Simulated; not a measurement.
Reactions of C4H11B (`BCC(C)C`).

Isolated molecules relaxed with PBE0-D4/def2-TZVP; ΔE leaves out vibrations. CCSD(T)/CBS is the MP2 limit (def2-TZVPP, def2-QZVPP) plus CCSD(T) − MP2 in def2-TZVPP, frozen cores. This one scheme is used for every species. Functionals use def2-TZVPP. B3LYP here is the variant with VWN-RPA as its local correlation; programs differ in this. For Ga, Ge, Se outer-core shells are correlated without core-valence functions, which leaves a few kJ/mol of doubt a bond. Scalar relativity is left out up to krypton. Each species was taken in one conformer, which may not be the lowest. Close contacts that the SMILES don't draw, and that count in the energies: F···B 1.87 Å in `B[SiH2]C(B)F`.

| reaction | PBE0-D4 (kJ/mol) | B3LYP-D4 (kJ/mol) | ωB97X-V (kJ/mol) | ωB97M-V (kJ/mol) | CCSD(T)/CBS(def2) (kJ/mol) |
| --- | --- | --- | --- | --- | --- |
| `BCC(C)C` + `[NH2][GeH3]` → `BC[NH][GeH3]` + `CCC` | 41 | 43 | 50 | 48 | 53 |
| `BCC(C)C` + H–F → `CC(C)CF` + BH₃ | 86 | 75 | 72 | 79 | 88 |
| `BCC(C)C` + `CN[SiH2]N` → `BN[SiH2]NC` + `CC(C)C` | -142 | -147 | -141 | -143 | -143 |
| `BCC(C)C` + `CC(C)[O][Ge][OH]` → `CC(C)[O][Ge][O]C(C)C` + `BC` | 18 | 9 | 15 | 17 | 19 |
| `BCC(C)C` + `C=CCN[SiH3]` → `C=CCN([SiH3])C(C)C` + `BC` | 20 | 16 | 19 | 20 | 21 |
| `BCC(C)C` + `C=CS` → `BSC=C` + `CC(C)C` | -112 | -111 | -107 | -107 | -111 |
| `BCC(C)C` + `C[SiH](N)Cl` → `BN[SiH](C)Cl` + `CC(C)C` | -135 | -139 | -134 | -135 | -136 |
| `BCC(C)C` + `BC(F)[SiH3]` → `B[SiH2]C(B)F` + `CC(C)C` | 11 | 19 | 18 | 17 | 18 |
| `BCC(C)C` + `[NH2][GaH2]` → `B[NH][GaH2]` + `CC(C)C` | -134 | -138 | -133 | -134 | -134 |
| `BCC(C)C` + `N=C[SeH]` → `BC/N=C/[SeH]` + `CCC` | 16 | 13 | 18 | 20 | 21 |

Largest T1 diagnostic: 0.014, for `[NH2][GaH2]`.

Wall-clock times of runs on species here (2 to 23 atoms): PBE0-D4/def2-TZVPP single point (25 runs), 0.15 to 6.5 s each on 2 to 4 threads, plus one NVIDIA H100 GPU for 3 of the runs; PBE0-D4/def2-TZVP vibrational analysis (18 runs), 1.2 s to 4.3 min each on 2 to 4 threads, plus one NVIDIA H100 GPU for one of the runs. They ran on various AMD EPYC, Arm Neoverse and Intel Xeon processors (where recorded). Some hosts and some GPUs were shared, and the program was a development build.
